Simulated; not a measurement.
All-electron atom: Tl IV in [Kr] 4d10 4f14 5s1.5 5p6 5d10 6s0.5 (fractional occupations, a model configuration). All-electron calculation, scalar-relativistic Kohn-Sham, PBE, spin-unpolarised, spherical densities, finite nucleus; Fermi nuclear charge, rms radius 5.4759 fm. Program: a radial shooting solver on a logarithmic mesh with Libxc functionals.

Unscreened Slater integrals over Kohn-Sham orbitals (hartree).

| integral | value |
|---|---|
| F0(6s,6s) | 0.41805 |
| F0(6s,5d) | 0.48985 |
| G2(6s,5d) | 0.10896 |
| F0(6s,5p) | 0.51241 |
| G1(6s,5p) | 0.041596 |
| F0(6s,4f) | 0.54738 |
| G3(6s,4f) | 0.016686 |
| F0(5d,5d) | 0.68514 |
| F2(5d,5d) | 0.35873 |
| F4(5d,5d) | 0.23940 |
| F0(5d,5p) | 0.76862 |
| F2(5d,5p) | 0.38722 |
| G1(5d,5p) | 0.47051 |
| G3(5d,5p) | 0.29271 |
| F0(5d,4f) | 0.88256 |
| F2(5d,4f) | 0.21236 |
| F4(5d,4f) | 0.099489 |
| G1(5d,4f) | 0.065324 |
| G3(5d,4f) | 0.063884 |
| G5(5d,4f) | 0.051819 |
| F0(5p,5p) | 0.89865 |
| F2(5p,5p) | 0.48501 |
| F0(5p,4f) | 1.1085 |
| F2(5p,4f) | 0.34301 |
| G2(5p,4f) | 0.12309 |
| G4(5p,4f) | 0.10640 |
| F0(4f,4f) | 1.9549 |
| F2(4f,4f) | 0.97984 |
| F4(4f,4f) | 0.62599 |
| F6(4f,4f) | 0.45372 |

Timing: the calculation behind this took 0.1 s (wall time) on one thread (processor not recorded).
